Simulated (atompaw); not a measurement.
## PBEsol PAW (atompaw) dataset for Al (Z = 13), scalar-relativistic all-electron reference.

The input file (atompaw 4.2.0.5):

```
Al 13
GGA-PBESOL scalarrelativistic loggrid 1500 logderivrange -3 5 201
3 3 0 0 0 0
3 1 0
0 0 0
c
c
v
c
v
2
2.75 2.35 2.45 2.60
y
-0.55
n
y
2.5
n
y
0.4
n
custom polynom2 7 10 vanderbiltortho sinc
3 -0.5 vpsmatchnc
2.75
2.35
2.75
2.75
2.75
PWSCFOUT
UPFDX 0.0125d0 UPFXMIN -7.d0 UPFZMESH 13.d0
END
```

Command:

```bash
atompaw < Al.input > Al.log
```

Output (summary file):

```
Completed calculations for Al (AE)

 Exchange-correlation type: GGA, Perdew-Burke-Ernzerhof modified (PBEsol)

 Radial integration grid is logarithmic
 r0 =   6.0512684E-04 h =   7.8666489E-03   n =      1500 rmax =   8.0000000E+01

 Scalar relativistic calculation

 AEatom converged in  20 iterations
   nz     =  13.00
   delta  =       4.120841899033E-17

 All Electron Orbital energies:
  n  l      occupancy      energy
  1  0      2.0000000E+00 -1.1144738E+02
  2  0      2.0000000E+00 -8.5392305E+00
  3  0      2.0000000E+00 -1.0859052E+00
  2  1      6.0000000E+00 -5.7244434E+00
  3  1      0.0000000E+00 -6.6343875E-01

 Total energy
   Total                    :     -483.97068049368204

 ---
 Completed calculations for Al (SC)

 Exchange-correlation type: GGA, Perdew-Burke-Ernzerhof modified (PBEsol)

 Radial integration grid is logarithmic
 r0 =   6.0512684E-04 h =   7.8666489E-03   n =      1500 rmax =   8.0000000E+01

 Scalar relativistic calculation

 SCatom converged in   1 iterations
   nz     =  13.00
   delta  =       2.939828731181E-18

 Valence Electron Orbital energies:
  n  l      occupancy      energy
   3  0      2.0000000E+00 -1.0859052E+00
   3  1      0.0000000E+00 -6.6343875E-01

 Total energy
   Total                    :     -483.97068049386002
   Valence                  :      -37.80446615581472

 PAW parameters:
       lmax =            2
         rc =    2.7590576160058604
        irc =         1072
   rc_shape =    2.3573045585510157
    rc_vloc =    2.4518969135638415
    rc_core =    2.6112008716099928
   Vloc: VPS match (norm-conservation) with l= 3;e=  -5.0000E-01
   Projector type: improved polynomial pseudization + Vanderbilt ortho.
   Sinc^2 compensation charge shape zeroed at   2.3573E+00

 Number of basis functions     5
 No.   n  nodes  l      Energy         Cp coeff         Occ
  1    3    2    0   -0.1085905E+01 -0.2060447E+02  0.2000000E+01
  2  999    3    0   -0.5500000E+00 -0.4686095E+00  0.0000000E+00
  3    3    1    1   -0.6634388E+00  0.3325819E+01  0.0000000E+00
  4  999    2    1    0.2500000E+01  0.2289190E+00  0.0000000E+00
  5  999    0    2    0.4000000E+00 -0.2346267E+01  0.0000000E+00

 Eigenvalues of overlap operator (in the basis of projectors):
    1        3.00478417E-02
    2        1.99919169E+00
    3        7.66012896E+01
    4        8.19530320E+01
    5        5.10002687E+02

 Orbital leakage outside PAW augmentation regions
   orb  is_core?  %out_of_sphere
   1 0    T           0.00
   2 0    T           0.00
   3 0    F          29.51
   2 1    T           0.01
   3 1    F          49.23

 Summary of PAW energies
   Total valence energy     :    -37.80447664244338
   Smooth energy            :      2.23219847148866
   One center               :    -40.03667511393205
   Smooth kinetic           :      0.68227191765764
   Vloc energy              :     -0.31826015287662
   Smooth exch-corr         :     -0.72210061222526
   One-center xc            :    -34.75633609918115
```

The run took about 1.2 s on one core of a shared server CPU.
